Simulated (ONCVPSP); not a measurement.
# Pseudopotential generation for palladium: ONCV, LDA (Perdew-Wang 92), scalar-relativistic.

ONCVPSP 4.0.1 input, shortened (lines: element, Z, core and valence counts, functional; n l f; lmax; l rc ep ncon nbas qcut; lloc lpopt rc5 dvloc0; l nproj debl; icmod fcfact rcfact), LDA (Perdew-Wang 92), scalar-relativistic:

```
  Pd 46.00    8    1  -001012      upf
    1    0    2.00
    2    0    2.00
    2    1    6.00
    3    0    2.00
    3    1    6.00
    3    2   10.00
    4    0    2.00
    4    1    6.00
    4    2   10.00
    2
    0    2.15    0.16    4    7    3.20
    1    1.65    0.06    4    8    4.80
    2    2.00    0.00    4    9    8.70
    4    1    1.50    0.00
    0    2    0.80
    1    2    1.80
    2    2    2.10
    3    2.75    1.80
```

All-electron outer shells of the reference configuration (LDA (PZ), scalar-relativistic, ld1.x):

```csv
shell,level (eV),outermost node (bohr),outermost maximum (bohr)
4d,-4.31,0.45,1.10
```

**Question.** Does this generation succeed?

**Answer.** No. ONCVPSP 4.0.1 stopped with "ERROR pspot: first pseudo wave function has node, program will stop": the optimised pseudo-wave of the first projector has a node, so the radial equation cannot be inverted for a potential. It happened in the s channel.

The ONCVPSP run behind this lasted 0.38 s of wall time on one thread (processor not recorded).
